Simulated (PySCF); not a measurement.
# Vertical excitation energies

Cu(CNMe)Me, C3H6CuN (singlet state).
SMILES: `C[N+]#[C-]->[Cu][CH3]`

The calculation used PySCF 2.14.0, density-fitted response routines, TDDFT wB97X-D/def2-SVPD, vertical, gas phase, core orbitals frozen in the response. Geometry: PBE0-D3(BJ)/def2-SVP; no solvent, vibrations or thermal averaging.

Problem. Predict the UV-vis stick spectrum at this level.

Solution. 

| state | λ (nm) | E (eV) | f | symmetry | main configurations (H = HOMO, L = LUMO) |
| --- | --- | --- | --- | --- | --- |
| S1 | 314.1 | 3.95 | 0.037 | E | H→L/L+1 (≥90%) |
| S2 | 314.1 | 3.95 | 0.037 | E | H→L/L+1 (≥90%) |
| S3 | 255.1 | 4.86 | 0.0000 | – | H-2/H-1→L/L+1 (≥94%) |
| S4 | 252.4 | 4.91 | 0.0000 | – | H-5→L/L+1 (≥48%), H-4→L/L+1 (≥31%) |
| S5 | 252.3 | 4.91 | 0.0000 | – | H-4→L/L+1 (≥49%), H-5→L/L+1 (≥31%) |
| S6 | 250.0 | 4.96 | 0.0002 | – | H-2/H-1→L/L+1 (≥83%) |
| S7 | 250.0 | 4.96 | 0.0003 | – | H-2/H-1→L/L+1 (≥84%) |
| S8 | 243.5 | 5.09 | 0.0045 | E | H-5→L/L+1 (≥48%), H-4→L/L+1 (≥34%) |
| S9 | 243.5 | 5.09 | 0.0045 | E | H-4→L/L+1 (≥48%), H-5→L/L+1 (≥34%) |
| S10 | 228.3 | 5.43 | 0.011 | A1 | H→L+3 (45%), H→L+2 (21%), H-2/H-1→L/L+1 (≥12%) |
| S11 | 228.0 | 5.44 | 0.0002 | – | H-3→L/L+1 (≥86%) |
| S12 | 228.0 | 5.44 | 0.0005 | – | H-3→L/L+1 (≥83%) |
| S13 | 198.4 | 6.25 | 0.413 | A1 | H-2/H-1→L/L+1 (≥44%), H→L+3 (28%) |
| S14 | 195.6 | 6.34 | 0.084 | A1 | H→L+2 (64%), H→L+6 (14%) |

Triplets, Tamm–Dancoff:

| state | E (eV) | λ (nm) | main configurations (H = HOMO, L = LUMO) |
| --- | --- | --- | --- |
| T1 | 3.72 | 333.5 | H→L/L+1 (≥87%) |
| T2 | 3.72 | 333.4 | H→L/L+1 (≥87%) |
| T3 | 4.57 | 271.6 | H-2/H-1→L/L+1 (≥92%) |

The lowest singlet level (S1/S2) lies at 3.95 eV (314 nm, ultraviolet) and is of moderate strength. The strongest level in the table is S13 at 6.25 eV (198 nm, f = 0.413). S1/S2, S4/S5, S6/S7, S8/S9 and S10/S11/S12 lie within about 0.01 eV of each other in each set; the point group C3v has degenerate representations, and within a degenerate level the listed configurations can mix freely. For S1 the Löwdin share of copper is 33% in HOMO and 28% in LUMO. The listed states span 2.39 eV, and the widest gap between neighbours is 0.91 eV (S2 to S3). Weighted by f, the mean energy of these states is 5.94 eV. Of the 14 states listed, 5 reach f = 0.01 and 6 stay under 0.0005. Symmetry labels in C3v follow from the direction of the transition dipole and are given only for states with f of 0.002 or more. Orbitals of the list HOMO-3 to LUMO+2 that lie within 0.01 eV of each other are written together with a slash and their weights summed (≥ marks a lower bound); for degenerate orbitals outside that list single weights are arbitrary. Only the lowest 15 singlets were computed, as vertical energies without vibronic structure. The highest level found (6.54 eV, f 0.100 so far) is left out, since the window may have cut off a degenerate partner.

Cost: the TDDFT wB97X-D/def2-SVPD run behind this (11 atoms in its input) needed 36 s of wall time on one thread of Arm Neoverse V2, with a peak memory of 0.82 GiB. The host was shared with other jobs.
